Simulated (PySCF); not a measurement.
trans-ethylamine (C₂H₇N), singlet, geometry from GFN2-xTB.

PySCF was given this input:
```python
from pyscf import gto, scf, dft

mol = gto.M(
    atom='''
C     1.213476   -0.334892   -0.000539
C    -0.015114    0.579597   -0.000651
N    -1.290446   -0.114699    0.001112
H     2.125830    0.255879   -0.001908
H     1.214788   -0.970561    0.883829
H     1.213446   -0.972580   -0.883454
H     0.006256    1.221171   -0.885941
H     0.007600    1.223192    0.883138
H    -1.361863   -0.710282    0.820130
H    -1.363106   -0.712151   -0.816435
''',
    basis='sto-3g',
    charge=0,
    spin=0,
    verbose=3,
)

mf = dft.RKS(mol)
mf.xc = 'b3lyp'
mf.kernel()
```

### Question
Predict the dipole moment from B3LYP/STO-3G run with PySCF.

### Answer
1.44 D

### Question
Predict the HOMO-LUMO gap from B3LYP/STO-3G.

### Answer
13.48 eV

### Question
Give the nuclear repulsion energy at the level B3LYP/STO-3G.

### Answer
83.1070 Eh

### Question
Estimate the total energy that B3LYP/STO-3G returns for this input.

### Answer
-133.4823 Eh

### Question
What HOMO energy does B3LYP/STO-3G give?

### Answer
-3.49 eV

### Question
Predict the number of basis functions from B3LYP/STO-3G.

### Answer
22
